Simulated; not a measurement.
```yaml
crystal:
  periodic: [false, false, false]
  atoms:
    - {symbol: C, position_ang: [1.355072, -1.757618, 0.602420]}
    - {symbol: C, position_ang: [0.468353, -0.704154, 0.170792]}
    - {symbol: N, position_ang: [-0.237118, 0.131714, -0.172573]}
    - {symbol: Cu, position_ang: [-1.383387, 1.479529, -0.728634]}
    - {symbol: S, position_ang: [-2.724876, 2.986941, -1.403997]}
    - {symbol: H, position_ang: [0.940798, -2.254395, 1.481419]}
    - {symbol: H, position_ang: [1.475866, -2.489328, -0.198221]}
    - {symbol: H, position_ang: [2.331298, -1.339954, 0.854300]}
    - {symbol: H, position_ang: [-2.226006, 3.947244, -0.605506]}
basis:
  gaussian: {orbitals: aug-cc-pVDZ, nuclear_model: gaussian}
total_charge: -1
magnetization: {spin_polarized: true, initial_magnetization: 1}
hamiltonian: {xc: {name: HF}}
correlation: {method: mp2, frozen_orbitals: {C: 9}}
output: {forces: true}
```

```sh
$ dft run in.yaml --threads 4 --pin off --events-out ev --progress --plain --max-ram 10444MiB
```

How does the program answer? (Best estimate.)

The program gave: The program refused the input.
```
Functional definition: HF
Error: "frozen_orbitals" has no count for N
```
